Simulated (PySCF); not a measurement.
## Electronic structure of Po³⁺ (polonium, charge +3) at the UHF level

Configuration: [Xe] 4f14 5d10 6s2 6p1, 2P determinant. Computed with PySCF 2.14 in aug-cc-pVTZ-PP with one added diffuse shell each of d, f type with ECP60MDF (6s5p5d3f, 67 functions), with a scalar-relativistic core potential.

```json
{
 "Total energy": "-234.876171 hartree",
 "One-electron energy": "-387.6578 hartree",
 "Hartree (Coulomb) energy": "169.2130 hartree",
 "Exchange energy": "-16.4314 hartree",
 "⟨S²⟩": "0.7551",
 "⟨L²⟩": "2.015",
 "Sum of ⟨r⟩": "25.42 bohr",
 "Sum of ⟨r²⟩": "37.86 bohr²",
 "Traceless quadrupole moment −½Σ⟨3z² − r²⟩ along its main axis": "-2.63 e·bohr²"
}
```

| shell | electrons | mean orbital energy (eV) | spread (eV) | rms radius, mean of both spins (bohr) |
| --- | --- | --- | --- | --- |
| 5s α | 1 | -226.21 | 0 | 0.875 |
| 5s β | 1 | -225.98 | 0 | 0.875 |
| 5p α | 3 | -156.42 | 0.259 | 0.989 |
| 5p β | 3 | -156.23 | 0.809 | 0.989 |
| 5d α | 5 | -71.572 | 0.545 | 1.24 |
| 5d β | 5 | -71.350 | 0.932 | 1.24 |
| 6s α | 1 | -48.536 | 0 | 2.08 |
| 6s β | 1 | -46.131 | 0 | 2.08 |
| 6p α | 1 | -34.513 | 0 | 2.53 |

Energies and moments cover only the electrons outside the core potential. Spin-orbit coupling, absent here, splits the open shell strongly.
